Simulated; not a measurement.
Numerical settings for the actinium ion Ac+, [Rn] 7s2. Calculated with a radial shooting solver on a logarithmic mesh with Libxc functionals: scalar-relativistic Kohn-Sham, BLYP, spin-unpolarised, spherical densities, point nucleus. The defaults (mesh step 0.008 in ln r, mesh end at 40 bohr or more with all orbitals vanishing there, Anderson mixing 0.5 over 9 steps, residual threshold near 1e-9 with the energy settled to 1e-9 hartree or 1e-11 of itself, here a cap of 51 iterations) give E = -25704.905 hartree and 7s at -9.149 eV in 14 iterations. Run on one thread of a shared host, so times are rough (Arm Neoverse V2): 0.17 s of CPU time, 0.17 s wall, 14 iterations on 2686 mesh points. Changes against that run (0 stands for a change within the tolerance of the run):

| setting | iterations | converged | E (mhartree) | e(7s) (meV) | CPU (s) |
|---|---|---|---|---|---|
| mesh step in ln r 0.005 | 14 | yes | 0 | 0 | 0.26 |
| mesh step in ln r 0.2 | 4 | no | diverged | - | 0.01 |
| mesh step in ln r 0.05 | 14 | yes | +0.322 | +0.0101 | 0.04 |
| mesh end (bohr) 5 | 14 | yes | +317 | +5.85e+03 | 0.16 |
| mesh end (bohr) 20 | 14 | yes | 0 | 0 | 0.16 |
| residual threshold 0.01 | 10 | yes | 0 | -0.0389 | 0.14 |
| residual threshold 1e-05 | 10 | yes | 0 | -0.0389 | 0.14 |
| mixing 1.5 | 15 | yes | 0 | 0 | 0.17 |
| linear mixing, mixing 0.8 | 41 | yes | 0 | 0 | 0.43 |
| linear mixing, mixing 0.5 | 30 | yes | 0 | 0 | 0.28 |
| mixing history 3 | 16 | yes | 0 | 0 | 0.18 |
| iteration cap 3 | 3 | no | -225 | -496 | 0.05 |

Settings that end as converged yet miss the energy by more than 1 mhartree: mesh end (bohr) 5 (+0.317 hartree). A mesh that ends early acts as a hard wall.
